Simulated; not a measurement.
The numbers below are computed, except where a source is named.
Correlation energies from several functionals, in hartree. Species: Lu+ [Xe] 4f14 6s2; Be3+ 1s1; Mt4+ [Rn] 5f14 6d5; Cm+ [Rn] 5f7 7s2. Level of theory: non-relativistic Kohn-Sham, LDA (Slater exchange, Perdew-Wang correlation), spin-polarised, spherical densities, point nucleus (a radial shooting solver on a logarithmic mesh with Libxc functionals). Every spin shell is full or empty, so the densities are truly spherical. Functionals are evaluated on that one density, not self-consistently.

\begin{tabular}{lrrrr}
functional & Lu+ & Be3+ & Mt4+ & Cm+ \\ \hline
PW92 & -7.1835 & -0.037597 & -11.601 & -10.091 \\
VWN5 & -7.2134 & -0.037530 & -11.646 & -10.131 \\
PZ & -7.1877 & -0.037755 & -11.611 & -10.095 \\
Wigner & -3.7783 & 0 & -5.6435 & -5.0581 \\
Chachiyo & -7.1019 & -0.037200 & -11.485 & -9.9795 \\
PBE & -4.1648 & -0.0061970 & -7.0139 & -6.0107 \\
PW91 & -4.4774 & -0.0080364 & -7.5012 & -6.4394 \\
AM05 & -6.7482 & -0.032825 & -11.013 & -9.5431 \\
OP (B88) & -3.6786 & 0 & -5.8286 & -5.0963 \\
TPSS & -4.1654 & 0 & -7.0062 & -6.0087 \\
revTPSS & -4.2046 & 0 & -7.0501 & -6.0561 \\
r2SCAN & -4.2540 & 0 & -7.0541 & -6.0962 \\
Tao-Mo & -4.0666 & 0 & -6.8917 & -5.8953 \\
\end{tabular}

Cost: 4 timed runs behind this took 0.09 to 0.49 s of wall time each, on one thread (processor not recorded).
